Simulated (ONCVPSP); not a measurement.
# potassium (K): ONCV pseudisation with LDA (Perdew-Zunger), scalar-relativistic reference atom.

potassium, optimised norm-conserving Vanderbilt (ONCV), made with ONCVPSP 4.0.1 (LDA (Perdew-Zunger), scalar-relativistic). Core [Ne], reference 3s2 3p6 4s0.75 4p0.25. Waves: 3s+4s: rc 2.50 bohr, ncon 3, nbas 7, qcut 3.6 1/bohr, 2 projectors; 3p+4p: rc 2.05 bohr, ncon 4, nbas 7, qcut 6.5 1/bohr, 2 projectors; d scattering state at 0.39 Ha: rc 1.90 bohr, ncon 3, nbas 7, qcut 4.7 1/bohr, 2 projectors, debl 1.3 Ha. Local part: polynomial inside 1.35 bohr (lpopt 5, dvloc0 0 Ha). Core correction: Teter function, fcfact 4, rcfact 1.5.

All-electron outer shells of the reference configuration (LDA (Perdew-Zunger), scalar-relativistic, ld1.x):

```csv
shell,level (eV),outermost node (bohr),outermost maximum (bohr)
2p,-280.42,–,0.26
3s,-35.56,0.48,1.07
3p,-19.22,0.45,1.15
4s,-2.62,1.58,3.98
4p,-1.01,1.87,5.71
```

Task: Estimate the cutoffs (Ha) at which the residual kinetic energy of the hardest occupied pseudo-wave falls to 1 and 0.1 mHa per electron.

Result: 12 Ha and 15 Ha. The cutoffs count occupied waves only; projector 1 of the d channel, the hardest unoccupied one, needs 43 Ha at the loose tolerance.

Task: Does the potential have ghost states?

Result: No bound ghost flagged; no localised positive-energy state flagged.

Task: Which valence shell sets the plane-wave cutoff?

Result: 3p: 12 Ha for 1 mHa per electron, against 8 Ha for 4p.

Task: Tests: 3s2 3p6 4s1 4p0; 3s2 3p6 4s0 4p0; 3s2 3p6 4s0.5 4p0; 3s2 3p6 4s0 4p1. Which has the largest error in its energy relative to the reference configuration, and how large is it?

Result: 3s2 3p6 4s0 4p0, with -0.2 meV (all-electron minus pseudo) on +4.01 eV.

Cost: the ONCVPSP run behind this took 3.1 s (wall time) on one thread (processor not recorded).
